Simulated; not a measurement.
Results of a calculation; reference values are marked as such.
Pt3+, configuration [Xe] 4f14 5d7. Level of theory: scalar-relativistic Kohn-Sham, MS2 meta-GGA, spin-polarised, spherical densities, finite nucleus; open shells are filled with parallel spins first (spin-orbit coupling, left out, can overturn this in heavy ions); meta-GGA in the generalised Kohn-Sham scheme; Fermi nuclear charge, rms radius 5.427 fm (a radial shooting solver on a logarithmic mesh with Libxc functionals).

Unscreened Slater integrals over Kohn-Sham orbitals (cm^-1). They are taken over the spin-up orbitals. Empty in this configuration: 6s.

integral    value
F0(5d,5d)  134150
F2(5d,5d)   70362
F4(5d,5d)   46816
F0(5d,5p)  151690
F2(5d,5p)   75878
G1(5d,5p)   91393
G3(5d,5p)   56760
F0(5d,4f)  172620
F2(5d,4f)   40777
F4(5d,4f)   19060
G1(5d,4f)   13503
G3(5d,4f)   12679
G5(5d,4f)   10134
F0(5d,6s)   98698
G2(5d,6s)   23740
F0(5p,5p)  180170
F2(5p,5p)   97536
F0(5p,4f)  221520
F2(5p,4f)   68934
G2(5p,4f)   26694
G4(5p,4f)   22428
F0(5p,6s)  103900
G1(5p,6s)  8781.7
F0(4f,4f)  389250
F2(4f,4f)  192510
F4(4f,4f)  122410
F6(4f,4f)   88547
F0(4f,6s)  111220
G3(4f,6s)  3663.9
F0(6s,6s)   84962

Derived for the open shells (J is the average intra-shell exchange parameter used in DFT+U). 5d: Racah B = F2/49 - 5 F4/441 = 905.2 cm^-1, C = 35 F4/441 = 3716 cm^-1, C/B = 4.10, F4/F2 = 0.665, J = (F2 + F4)/14 = 8370 cm^-1.

Timing: the calculation behind this needed 0.3 s of wall time on one thread (processor not recorded).
